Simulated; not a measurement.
Reaction (ligand exchange at the Sn–O bond): `CC(=O)[O][SnH3]` + `C[SiH2]N` → `C[SiH2][NH][SnH3]` + `CC(=O)O`

Gas-phase electronic energies from the program, PBE0-D4/def2-TZVP geometries. CCSD(T)/CBS adds triple-zeta CCSD(T) − MP2 to the extrapolated MP2 energy (def2 sets, frozen cores). DFT in def2-TZVPP. Elements past krypton have def2 core potentials. For Sn outer-core shells are correlated without core-valence functions, which leaves a few kJ/mol of doubt a bond. Each species was taken in one conformer, which may not be the lowest. Close contacts that the SMILES don't draw, and that count in the energies: Sn···O 2.65 Å in `CC(=O)[O][SnH3]`.

`CC(=O)[O][SnH3]`:

Cartesian coordinates in Å:
```
C 0.519 -1.864 -0.695
C -0.089 -0.583 -0.217
O -1.293 -0.388 -0.143
O 0.764 0.346 0.128
Sn -0.376 1.947 0.726
H 1.162 -2.275 0.086
H 1.153 -1.664 -1.561
H -0.258 -2.577 -0.956
H -1.260 1.540 2.115
H 0.941 2.970 1.105
H -1.263 2.547 -0.589
```

`C[SiH2]N`:

Z-matrix (Å, degrees):
```
C
Si 1 1.871
H 1 1.093 2 111.2
H 1 1.094 2 110.5 3 119.8
H 1 1.093 2 111.2 3 -120.4
N 2 1.720 1 116.4 3 60.2
H 2 1.489 1 108.4 3 -179.4
H 2 1.489 1 108.4 3 -60.3
H 6 1.007 2 120.7 1 73.7
H 6 1.007 2 120.7 1 -73.5
```

`C[SiH2][NH][SnH3]`:

```xyz
13

C    -1.655    0.046   -0.662
Si   -0.854    0.672    0.905
N     0.850    0.523    0.751
Sn    1.884   -0.742   -0.443
H    -1.314    0.607   -1.535
H    -2.741    0.153   -0.595
H    -1.443   -1.014   -0.827
H    -1.412   -0.099    2.059
H    -1.222    2.100    1.139
H     1.419    0.957    1.463
H     3.509   -0.624    0.061
H     1.693   -0.247   -2.065
H     1.286   -2.332   -0.252
```

`CC(=O)O`:

Cartesian coordinates in Å:
```
C -0.356 0.136 -0.882
C 0.372 0.148 0.425
O 1.251 0.903 0.735
O -0.078 -0.814 1.252
H -0.234 -0.836 -1.363
H -1.424 0.281 -0.710
H 0.031 0.923 -1.523
H 0.439 -0.740 2.066
```

Task: Is it downhill or uphill in electronic energy at CCSD(T)/CBS, and by how much? (Estimate.)

Result: The calculation gave: Uphill: ΔE = +40.7 kJ/mol.

Task: What do these levels give: B2PLYP, PBE, SCS-MP2/def2-TZVPP, CCSD(T)/def2-TZVPP, MP2/def2-QZVPP, HF/CBS(def2)? (Estimate.)

Result: the program gave: B2PLYP 43.4, PBE 44.7, SCS-MP2/def2-TZVPP 37.1, CCSD(T)/def2-TZVPP 37.7, MP2/def2-QZVPP 38.3, HF/CBS(def2) 41.0 kJ/mol.

Largest T1 diagnostic among the species: 0.016.

The D4 term adds −4.0 kJ/mol with B3LYP and −2.3 kJ/mol with PBE0; it sums over pairs of atoms, weighted by their polarisabilities, and B3LYP, whose exchange is more repulsive, gets the larger term. From PBE to PBE0 (25 % exact exchange), in def2-TZVPP and without D4, ΔE moves by −3.7 kJ/mol.

B3LYP here is the variant with VWN-RPA as its local correlation; programs differ in this.

Wall-clock times of runs on species here (8 to 13 atoms): PBE0-D4/def2-TZVPP single point (4 runs), 1.1 to 3.9 s each; MP2/def2-QZVPP single point (4 runs), 8.5 to 31 s each; PBE0-D4/def2-TZVP relaxation (4 runs), 20 to 71 s each; PBE0-D4/def2-TZVP vibrational analysis (3 runs), 43 s to 2.5 min each; CCSD(T)/def2-TZVPP single point (4 runs), 15 s to 5.8 min each. They ran on 2 to 4 threads of Arm Neoverse V2 (where recorded). Some hosts were shared, so the times are rough. The program was a development build.
